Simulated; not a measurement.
Q: Neutral roentgenium, [Rn] 5f14 6d10 7s1. Calculated with a radial shooting solver on a logarithmic mesh with Libxc functionals: non-relativistic Kohn-Sham, PBE, spin-polarised, spherical densities, point nucleus. Every spin shell is full or empty, so the densities are truly spherical. Functionals are evaluated on that one density, not self-consistently. Rank these orbital-free kinetic functionals by their error against the exact value of the orbitals, and give that value: Thomas-Fermi, TF + vW, TF + vW/9, TF + vW/5, LC94, APBEK, Perdew 92, Thakkar, PG1, DePristo-Kress, Ernzerhof.

A: Exact: 40074.9 hartree. From best to worst, with 100 (|E| - |E exact|)/|E exact| (equal figures are ties): LC94 +0.04, APBEK +0.05, DePristo-Kress -0.20, Ernzerhof -0.45, Perdew 92 -0.61, TF + vW/9 -0.62, Thakkar -0.86, TF + vW/5 +2.20, Thomas-Fermi -4.14, PG1 +10.94, TF + vW +27.55.

Run time: the run behind this took 0.55 s of wall time on one thread (processor not recorded).
